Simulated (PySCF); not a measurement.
Geometry (Å), X unknown:
| atom | x | y | z |
| --- | --- | --- | --- |
| X1 | 0.02 | -0.01 | -0.03 |
| H2 | -0.03 | -0.03 | 1.64 |
| C3 | 1.95 | 0.01 | -0.25 |
| O4 | 3.10 | 0.03 | -0.17 |
| C5 | -0.95 | 1.64 | -0.32 |
| O6 | -1.53 | 2.64 | -0.28 |
| C7 | -0.92 | -1.68 | -0.35 |
| O8 | -1.50 | -2.68 | -0.33 |

Total charge -1, multiplicity 1, PBE0-D3(BJ)/def2-SVP geometry.

GIAO shieldings of the other atoms, PBE0, dyall-v2z on X and pcJ-1 elsewhere, two-component X2C with screened spin–orbit coupling, gas phase (PySCF).

| atoms | spin-free (ppm) | with spin–orbit (ppm) |
| --- | --- | --- |
| O4/O6/O8 | -97.6 | -93.6 |
| C3/C5/C7 | -43.5 | -34.2 |
| H2 | 31.79 | 36.25 |

The difference holds spin–orbit coupling.

What is X, and roughly what is its own shielding with spin–orbit coupling?

Answers

X is palladium (Pd); σ = 1560 ppm at X1. The compound is `[H][Pd-](<-[C-]#[O+])(<-[C-]#[O+])<-[C-]#[O+]`, [C3HO3Pd]-.

Run times: of two timed runs behind this (PBE0/pcJ-1 Pd:dyall-v2z NMR shielding; inputs of 8 atoms), the shorter took 90 s of wall time and the longer 5 min, on one thread of Intel Xeon Platinum 8488C. The hosts were shared with other jobs, which can slow a run.
